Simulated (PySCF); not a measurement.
Input for PySCF:
```python
from pyscf import gto, scf, solvent

mol = gto.M(
    atom='''
Ge   -1.06809361    0.37189054    0.10719486
Se    1.09227655   -0.42050576   -0.12420499
H    -1.29571974    1.58568278   -0.74626518
H    -1.99218069   -0.71874003   -0.33211227
H    -1.36794473    0.72759380    1.53459331
H     1.69743785    0.80216221    0.33651800
''',
    basis='cc-pvdz',
    verbose=4,
)

mf = scf.RHF(mol)
mf.kernel()
```

Q: What does this run give for the HOMO energy, dipole moment, HOMO-LUMO gap, total energy, Mulliken (on the basis functions themselves) charges in atom order, nuclear repulsion energy?

A: 
| Property | Result |
|---|---|
| HOMO energy | -9.52 eV |
| dipole moment | 1.23 D |
| HOMO-LUMO gap | 12.89 eV |
| total energy | -4477.4880 Eh |
| Mulliken (on the basis functions themselves) charges in atom order | Ge1 0.49, Se2 -0.22, H3 -0.11, H4 -0.10, H5 -0.11, H6 0.05 |
| nuclear repulsion energy | 319.5649 Eh |
